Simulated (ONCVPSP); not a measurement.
# Scattering properties, ONCV potential for Ra (Z = 88)

ONCVPSP 4.0.1 input, shortened (lines: element, Z, core and valence counts, functional; n l f; lmax; l rc ep ncon nbas qcut; lloc lpopt rc5 dvloc0; l nproj debl; icmod fcfact rcfact), PBEsol, scalar-relativistic:

```
  Ra 88.00   13    2  -116133      upf
    1    0    2.00
    2    0    2.00
    2    1    6.00
    3    0    2.00
    3    1    6.00
    3    2   10.00
    4    0    2.00
    4    1    6.00
    4    2   10.00
    4    3   14.00
    5    0    2.00
    5    1    6.00
    5    2   10.00
    6    0    2.00
    6    1    6.00
    2
    0    2.75    0.00    4    7    3.30
    1    2.65    0.00    4    7    4.70
    2    2.75    0.07    4    8    2.00
    4    4    2.45    0.00
    0    2    0.50
    1    2    3.00
    2    3    1.70
    0    0.00    0.00
```

In the s channel the program set the typed energies aside and used -1.739, 0.050 Ha. In the d channel the program set the typed energies aside and used 0.050, 1.750, 3.450 Ha.

The phase is arctan(r·R′/R) of the radial function R(r), unwrapped; energies in Ha, scanned from -3 to 5 Ha. A pole is an energy at which the radial function vanishes at the test radius. The pseudo phase is shifted by a multiple of π to meet the all-electron one at the reference energy, and phase errors are pseudo minus all-electron; the curves can meet again beyond the range given. Levels narrower than the energy grid can be missing from the lists of poles.

| channel | radius (bohr) | reference energy (Ha) | poles, all-electron | poles, pseudo | unbroken range about the reference energy with phases within 0.05 rad | phase error 1 Ha above the reference energy (rad) |
| --- | --- | --- | --- | --- | --- | --- |
| s | 2.80 | -1.74 | -1.61, 1.84 | -1.61, 2.26 | below 2.4 | +0.012 |
| p | 2.68 | -1.05 | -0.62, 3.38 | -0.62, 3.35 | below 4.7 | -0.000 |
| d | 2.80 | 0.05 | 0.52, 4.40 | 0.52, 4.39 | above -3.0 | -0.000 |

Phases in the s channel:

```tsv
E (Ha)	all-electron	pseudo
-2.98	1.329	1.336
-2.54	1.261	1.271
-2.10	0.989	1.009
-1.66	-1.510	-1.509
-1.22	-1.785	-1.778
-0.78	-1.989	-1.977
-0.34	-2.579	-2.562
0.10	-3.998	-3.998
0.54	-4.441	-4.434
0.98	-4.585	-4.572
1.42	-4.661	-4.640
1.86	-4.714	-4.683
2.30	-4.762	-4.715
2.74	-4.817	-4.742
3.18	-4.903	-4.767
3.62	-5.122	-4.793
4.06	-6.425	-4.826
4.50	-7.488	-4.879
4.94	-7.672	-5.020
```

The ONCVPSP run behind this took 4.2 s of wall time on one thread (processor not recorded).
